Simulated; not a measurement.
Reaction (formal exchange of groups at the In–O bond): `CC(C)(C)[O][In]([F])[Cl]` + ethane → `C[CH2][In]([F])[Cl]` + tert-butanol

Gas-phase electronic energies from the program, PBE0-D4/def2-TZVP geometries. CCSD(T)/CBS adds triple-zeta CCSD(T) − MP2 to the extrapolated MP2 energy (def2 sets, frozen cores). This one scheme is used for every species. Functionals use def2-TZVPP. B3LYP here is the variant with VWN-RPA as its local correlation; programs differ in this. HSE06 is defined as in plane-wave codes. def2 core potentials past Kr. For In outer-core shells are correlated without core-valence functions, which leaves a few kJ/mol of doubt a bond. One conformer a species, not always the lowest.

`CC(C)(C)[O][In]([F])[Cl]`:

Cartesian coordinates in Å:
```
C 1.014 -0.964 -0.459
C 0.021 -0.181 0.388
C -1.405 -0.443 -0.077
C 0.176 -0.538 1.859
O 0.309 1.215 0.314
In 0.265 2.213 -1.367
F 0.686 4.092 -1.214
Cl -0.210 1.497 -3.504
H 2.036 -0.736 -0.148
H 0.857 -2.041 -0.362
H 0.904 -0.715 -1.520
H -2.107 0.156 0.508
H -1.673 -1.496 0.036
H -1.522 -0.190 -1.137
H 1.192 -0.319 2.194
H -0.026 -1.599 2.024
H -0.517 0.049 2.464
```

`CC`:

```xyz
8

C    -0.495   -0.347    0.460
C     0.495    0.347   -0.460
H    -1.176   -0.992   -0.101
H     0.016   -0.971    1.197
H    -1.104    0.376    1.008
H     1.176    0.992    0.101
H    -0.016    0.971   -1.197
H     1.104   -0.376   -1.008
```

`C[CH2][In]([F])[Cl]`:

Z-matrix (Å, degrees):
```
C
C 1 1.520
H 1 1.091 2 112.1
H 1 1.091 2 112.1 3 -120.6
H 1 1.094 2 110.3 3 119.7
In 2 2.141 1 113.7 3 60.2
H 2 1.092 1 112.2 3 -59.8
H 2 1.092 1 112.2 3 -179.9
Cl 6 2.319 2 130.9 1 179.9
F 6 1.952 2 120.2 1 -0.1
```

`CC(C)(C)O`:

```xyz
15

C     0.935   -0.445    1.002
C    -0.187    0.092    0.124
C     0.218    1.403   -0.525
C    -0.582   -0.932   -0.932
O    -1.319    0.410    0.932
H     1.189    0.282    1.775
H     0.631   -1.376    1.491
H     1.832   -0.656    0.414
H     0.468    2.140    0.240
H    -0.604    1.797   -1.125
H     1.087    1.262   -1.172
H     0.255   -1.163   -1.594
H    -1.409   -0.552   -1.535
H    -0.902   -1.868   -0.462
H    -1.611   -0.396    1.366
```

(1) Is it downhill or uphill in electronic energy at CCSD(T)/CBS, and by how much? (Estimate.)

(2) What do these levels give: HSE06-D4, B3LYP, HF/def2-TZVPP, SCS-MP2/def2-TZVPP, CCSD(T)/def2-TZVPP, HF/def2-QZVPP? (Estimate.)

Largest T1 diagnostic among the species: 0.015.

## Answers

(1) Computed: Uphill: ΔE = +34.6 kJ/mol.

(2) The calculation gave: HSE06-D4 23.9, B3LYP 22.6, HF/def2-TZVPP 28.4, SCS-MP2/def2-TZVPP 32.8, CCSD(T)/def2-TZVPP 32.6, HF/def2-QZVPP 29.6 kJ/mol.

From r2SCAN to r2SCAN0 (25 % exact exchange), in def2-TZVPP and without D4, ΔE moves by −5.8 kJ/mol. Leaving LDA and LC-ωPBE aside and taking each functional with its dispersion term where it has one, the values, not all of them listed here, spread over 17.9 kJ/mol, from HSE06-D4 to B97M-V.

Wall times of runs on species here (8 to 17 atoms): PBE0-D4/def2-TZVPP single point (4 runs), 0.65 to 6 s each on 2 to 4 threads, plus one NVIDIA H100 GPU for one of the runs; LC-wPBE/def2-TZVPP single point (3 runs), 3.1 to 4.4 s each on 2 to 4 threads, plus one NVIDIA H100 GPU for one of the runs; MP2/def2-QZVPP single point (3 runs), 6.5 to 50 s each on 2 to 4 threads, plus one NVIDIA H100 GPU for one of the runs; PBE0-D4/def2-TZVP relaxation (4 runs), 2.7 to 91 s each on 2 to 4 threads, plus one NVIDIA H100 GPU for one of the runs; CCSD(T)/def2-TZVPP single point (4 runs), 6 s to 17 min each on 2 to 4 threads, plus one NVIDIA H100 GPU for one of the runs; CCSD(T)/def2-QZVPP single point, 4.8 min on 2 threads. They ran on Arm Neoverse V1 or Arm Neoverse V2 (where recorded). Some hosts and some GPUs were shared, and the program was a development build.
